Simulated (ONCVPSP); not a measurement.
# Building the ONCV potential for Mo (PBEsol, scalar-relativistic).

molybdenum (Mo), optimised norm-conserving Vanderbilt (ONCV), made with ONCVPSP 4.0.1 (PBEsol, scalar-relativistic). Core [Ar] 3d10, reference 4s2 4p6 4d5 5s0.5 (charge +0.5). Waves: 4s+5s: rc 1.40 bohr, ncon 5, nbas 8, qcut 7.5 1/bohr, 2 projectors; 4p: rc 1.20 bohr, ncon 4, nbas 8, qcut 5.9 1/bohr, 2 projectors, debl 1 Ha; 4d: rc 2.60 bohr, ncon 4, nbas 8, qcut 5.3 1/bohr, 2 projectors, debl 2.3 Ha. Local part: polynomial inside 1.00 bohr (lpopt 5, dvloc0 -1 Ha). Core correction: Teter function, fcfact 4.25, rcfact 1.3.

All-electron outer shells of the reference configuration (PBEsol, scalar-relativistic, ld1.x):

```
shell  level (eV)  outermost node (bohr)  outermost maximum (bohr)
   3d     -224.16                      –                      0.32
   4s      -67.52                   0.51                      0.99
   4p      -41.69                   0.52                      1.08
   4d       -6.96                   0.53                      1.38
   5s       -6.88                   1.34                      2.86
```

Question: Is a potential produced?

Answer: No. ONCVPSP 4.0.1 stopped with "ERROR pspot: first pseudo wave function has node, program will stop": the optimised pseudo-wave of the first projector has a node, so the radial equation cannot be inverted for a potential. It happened in the s channel.

Timing: the ONCVPSP run behind this lasted 0.16 s of wall time on one thread (processor not recorded).
